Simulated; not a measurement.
The numbers below are computed, except where a source is named.
Species: the lawrencium ion Lr98+. Configuration: [He] 2s2 2p1.

Code: a radial shooting solver on a logarithmic mesh with Libxc functionals. Model: scalar-relativistic Kohn-Sham, exchange-only LDA, spin-polarised, spherical densities, point nucleus; open shells are filled with parallel spins first (spin-orbit coupling, left out, can overturn this in heavy ions).

Energy parts (hartree):
| part | energy |
|---|---|
| total | -17246.9987 |
| kinetic | 25106.1480 |
| electron-nucleus | -42667.4318 |
| Hartree | 429.4169 |
| exchange | -115.1319 |

Orbitals (lengths in bohr, moments of r in powers of bohr):
orbital,occ.,eigenvalue (hartree),<r^4>
1s up,1,-6189.676,1.019e-07
1s down,1,-6188.396,1.018e-07
2s up,1,-1570.491,0.00001169
2s down,1,-1568.094,0.00001171
2p up,1,-1339.303,0.00001156
2p down,0,-1336.697,0.00001160

The highest occupied level is 2p up at -36444 eV. Spin moment in Bohr magnetons: 1. The density falls to 0.001 e/bohr^3 at r = 0.21 bohr.

Time and hardware: the run behind this took 0.07 s of wall time on one thread (processor not recorded).
